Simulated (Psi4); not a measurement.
C$_{9}$H$_{11}$, charge +1, singlet, at a GFN2-xTB geometry (a state made from the parent by changing its charge). Base run: CAM-B3LYP/STO-3G (Psi4 1.11).

Psi4 was given this input:
```
memory 2 GB

molecule {
1 1
C     2.73207347   -1.13644600    0.06690017
C     1.35931833   -0.58137755    0.03348589
C     0.17341678   -1.17588690    0.02039803
C    -1.13475097   -0.94398573   -0.01134151
C    -2.28867901   -1.87284303   -0.02201106
C    -1.27590113    0.46853450   -0.03358244
C    -0.19270348    1.33633332   -0.02435437
C    -0.41732952    2.81544485   -0.03940094
C     1.09051377    0.81622313    0.00910543
H     2.89885474   -1.76272288   -0.80911214
H     2.85846467   -1.75818708    0.95271055
H     3.47352687   -0.34365375    0.08147219
H    -3.22724893   -1.32807960   -0.05045356
H    -2.23002680   -2.52601092   -0.89215705
H    -2.26782739   -2.49911551    0.86939195
H    -2.29256184    0.83459859   -0.05752750
H    -0.83623378    3.13379833    0.91413886
H    -1.12590330    3.08571408   -0.81860138
H     0.51003340    3.35414579   -0.20430198
H     1.96317292    1.45353325    0.01924504
}

set {
  basis sto-3g
}

energy('cam-b3lyp')
print_variables()
```

Each row names what was changed in the base input (with any setting that the change needs).

```csv
change,basis functions,E (Eh),core-seconds (rough),outcome
base,56,-344.79676,30,converged
basis = 3-21G,103,-347.08810,30,converged
basis = def2-SV(P),148,-348.72820,70,converged
basis = 6-31G*,157,-349.01492,60,converged
basis = 6-31+G*,193,-349.01975,100,converged
basis = 6-311G**,228,-349.09672,100,converged
basis = aug-pcseg-1,306,-,-,cut at the time limit
"basis = 6-311+G(2d,p)",309,-,-,cut at the time limit
```

Totals compare only among sets that treat the same electrons; sets with core potentials leave the core out.
